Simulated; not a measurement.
The neptunium ion Np21+, configuration [Xe] 4f14 5d4 (the NIST ground configuration).

All-electron calculation, Dirac Kohn-Sham, PBE, spin-unpolarised, spherical densities, point nucleus; open shells are shared between the two j in proportion to 2j + 1. Program: a radial shooting solver on a logarithmic mesh with Libxc functionals.

Energy parts (hartree):
| part | energy |
|---|---|
| total | -28723.9493 |
| kinetic | 35505.7483 |
| electron-nucleus | -73172.7290 |
| Hartree | 9413.1427 |
| exchange-correlation | -470.1112 |

Orbitals (lengths in bohr, moments of r in powers of bohr; <r^-3> diverges for s and p1/2; r(90%) holds 90 % of the orbital's charge):
orbital	occ.	eigenvalue (hartree)	<r^-3>	r(90%)	<1/r>
1s1/2	2	-4388.444	-	0.0249	125.5
2s1/2	2	-837.1075	-	0.0880	31.79
2p1/2	2	-807.8597	-	0.0762	31.66
2p3/2	4	-659.2908	36760	0.0899	23.08
3s1/2	2	-224.8590	-	0.214	11.55
3p1/2	2	-211.6294	-	0.206	11.43
3p3/2	4	-177.2571	9171	0.231	9.164
3d3/2	4	-156.5250	1634	0.207	9.068
3d5/2	6	-149.5929	1250	0.214	8.616
4s1/2	2	-70.11936	-	0.449	4.962
4p1/2	2	-64.14352	-	0.452	4.847
4p3/2	4	-55.06645	2455	0.502	4.069
4d3/2	4	-45.61020	412.6	0.508	3.895
4d5/2	6	-43.93761	307.2	0.523	3.737
4f5/2	6	-31.51250	77.02	0.525	3.485
4f7/2	8	-31.06676	72.04	0.532	3.426
5s1/2	2	-27.80633	-	0.884	2.295
5p1/2	2	-25.37555	-	0.915	2.199
5p3/2	4	-22.91034	680.9	0.999	1.931
5d3/2	1.6	-19.19434	105.6	1.08	1.775
5d5/2	2.4	-18.76832	79.25	1.10	1.724
6s1/2	0	-14.69661	-	1.54	1.260
6p1/2	0	-13.63836	-	1.61	1.208
6p3/2	0	-12.69984	265.6	1.72	1.100

The highest occupied level is 5d5/2 at -510.71 eV. The density falls to 0.001 e/bohr^3 at r = 1.73 bohr.

Time and hardware: the calculation behind this took 0.19 s on one thread (processor not recorded).
